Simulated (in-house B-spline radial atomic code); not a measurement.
Successive ionisation energies of californium; each step leads to the configuration of the next row (after the last: [Ne] 3s2 3p4). Dirac energy differences include first-order Breit, QED and recoil terms. NIST's values go from ground level to ground level; the uncertainty of those that are theory runs from under 0.1 % in few-electron ions to several per cent in heavy many-electron ones. Computed with a radial B-spline atomic code at the basis-set limit: Dirac-Hartree-Fock, average of the configuration, finite nuclei.

```
  ion      configuration  ionisation energy (eV)  tabulated value (eV)  computed minus tabulated (eV)  highest orbital  largest mean radius (bohr)
Cf62+  [Ar] 3d10 4s2 4p6                  4472.4                  4329                            143            4p3/2                     0.28568
Cf63+  [Ar] 3d10 4s2 4p5                  4555.7                  4407                            149            4p3/2                     0.28438
Cf64+  [Ar] 3d10 4s2 4p4                  4639.5                  4494                            146            4p3/2                     0.28325
Cf65+  [Ar] 3d10 4s2 4p3                  4723.8                  4570                            154            4p3/2                     0.28213
Cf66+  [Ar] 3d10 4s2 4p2                  4808.6                  5100                           -291            4p3/2                     0.28102
Cf67+  [Ar] 3d10 4s2 4p1                  4893.8                  5190                           -296            4p3/2                     0.27992
Cf68+      [Ar] 3d10 4s2                  5431.6                  5430                              2            4s1/2                     0.25943
Cf69+      [Ar] 3d10 4s1                  5525.1                  5520                              5            4s1/2                     0.25845
Cf70+          [Ar] 3d10                  8828.0                  8730                             98            3d5/2                      0.1402
Cf71+           [Ar] 3d9                  9015.4                  8900                            115            3d5/2                      0.1396
Cf72+           [Ar] 3d8                  9204.3                  9090                            114            3d5/2                       0.139
Cf73+           [Ar] 3d7                  9394.9                  9290                            105            3d5/2                      0.1384
Cf74+           [Ar] 3d6                  9587.2                  9480                            107            3d5/2                     0.13781
Cf75+           [Ar] 3d5                  9781.0                  9660                            121            3d5/2                     0.13722
Cf76+           [Ar] 3d4                  9976.4                 10140                           -164            3d5/2                     0.13663
Cf77+           [Ar] 3d3                 10173.5                 10330                           -156            3d5/2                     0.13605
Cf78+           [Ar] 3d2                 10372.2                 10550                           -178            3d5/2                     0.13547
Cf79+           [Ar] 3d1                 10572.5                 10740                           -168            3d5/2                     0.13489
Cf80+       [Ne] 3s2 3p6                 11767.1                 11300                            467            3p3/2                     0.13432
Cf81+       [Ne] 3s2 3p5                 11948.3                 11470                            478            3p3/2                     0.13375
```

(1) Where is the largest jump?

Where a p, d or f electron is removed, the computed value is a mean over both j, so it misses the tabulated one by a part of the spin-orbit splitting; averaging over terms and missing correlation add to the gap, relatively most at low charge.

## Answers

(1) From Cf69+ to Cf70+, by a factor of 1.60 (5525.1 to 8828 eV); the highest orbital goes from 4s1/2 to 3d5/2.

Cost: 21 timed runs behind this needed 0.24 to 0.86 s of wall time each (median 0.59 s), on one thread (processor not recorded).
